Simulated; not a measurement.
Isolated molecules relaxed with PBE0-D4/def2-TZVP; ΔE leaves out vibrations. CCSD(T)/CBS is the MP2 limit (def2-TZVPP, def2-QZVPP) plus CCSD(T) − MP2 in def2-TZVPP, frozen cores. This one scheme is used for every species. DFT in def2-TZVPP. B3LYP here is the variant with VWN-RPA as its local correlation; programs differ in this. HSE06 is defined as in plane-wave codes. Each species was taken in one conformer, which may not be the lowest.

Consider the cleavage of the B–B bond: `CBBF` + CH₃OH → `COBF` + `BC`.

| level | ΔE (kcal/mol) | difference from CCSD(T)/CBS |
| --- | --- | --- |
| LDA (SPW92) | -43.2 | -0.4 |
| PBE-D4 | -40.3 | 2.5 |
| revPBE-D4 | -39.8 | 3.0 |
| BLYP-D4 | -42.4 | 0.4 |
| r2SCAN-D4 | -43.2 | -0.4 |
| B97M-V | -42.9 | -0.1 |
| PBE0-D4 | -41.3 | 1.5 |
| B3LYP-D4 | -43.1 | -0.3 |
| r2SCANh-D4 | -43.4 | -0.6 |
| r2SCAN0-D4 | -43.7 | -0.9 |
| HSE06-D4 | -41.3 | 1.5 |
| BHLYP-D4 | -44.5 | -1.7 |
| ωB97X-V | -42.4 | 0.4 |
| ωB97M-V | -43.7 | -0.9 |
| PBE-QIDH | -43.3 | -0.5 |
| PBE | -40.3 | 2.5 |
| revPBE | -39.2 | 3.6 |
| BLYP | -42.2 | 0.6 |
| r2SCAN | -43.2 | -0.4 |
| PBE0 | -41.3 | 1.5 |
| r2SCANh | -43.4 | -0.6 |
| r2SCAN0 | -43.7 | -0.9 |
| HSE06 | -41.3 | 1.5 |
| BHLYP | -44.6 | -1.8 |
| CAM-B3LYP | -44.3 | -1.5 |
| LC-ωPBE | -41.8 | 1.0 |
| RPA@PBE/def2-TZVPP | -42.8 | 0.0 |
| HF/def2-SVP | -47.6 | -4.8 |
| MP2/def2-SVP | -48.9 | -6.1 |
| CCSD/def2-SVP | -47.0 | -4.2 |
| CCSD(T)/def2-SVP | -47.3 | -4.5 |
| SCS-MP2/def2-TZVPP | -44.6 | -1.8 |
| CCSD/def2-TZVPP | -43.4 | -0.6 |
| CCSD(T)/def2-TZVPP | -43.5 | -0.7 |
| HF/def2-QZVPP | -45.7 | -2.9 |
| MP2/def2-QZVPP | -44.5 | -1.7 |
| SCS-MP2/def2-QZVPP | -44.2 | -1.4 |
| HF/CBS(def2) | -45.7 | -2.9 |
| MP2/CBS(def2) | -44.2 | -1.4 |
| CCSD/CBS(def2) | -42.7 | 0.1 |
| CCSD(T)/CBS | -42.8 | 0 |

Largest T1 diagnostic among the species: 0.013.

From PBE to PBE0 (25 % exact exchange), in def2-TZVPP and without D4, ΔE moves by −1.0 kcal/mol. Leaving LDA and LC-ωPBE aside and taking each functional with its dispersion term where it has one, the values spread over 4.7 kcal/mol, from BHLYP-D4 to revPBE-D4. LDA lies −2.8 kcal/mol from PBE without D4.

CCSD(T)/CBS has its own doubt, a few kJ/mol and more with outer-core shells, so smaller differences from it don't rank the levels.

Wall times of runs on species here (6 to 9 atoms): revPBE-D4/def2-TZVPP single point (4 runs), 1.1 to 1.9 s each; BLYP-D4/def2-TZVPP single point (4 runs), 1.2 to 2.4 s each; r2SCAN0-D4/def2-TZVPP single point (4 runs), 1.9 to 3.6 s each; HSE06-D4/def2-TZVPP single point, 3.2 s; PBE0-D4/def2-TZVP relaxation (4 runs), 6 to 19 s each; PBE0-D4/def2-TZVP vibrational analysis (4 runs), 29 s to 1.7 min each. They ran on 2 threads of Arm Neoverse V2 (where recorded). Some hosts were shared with other jobs. The program was a development build.
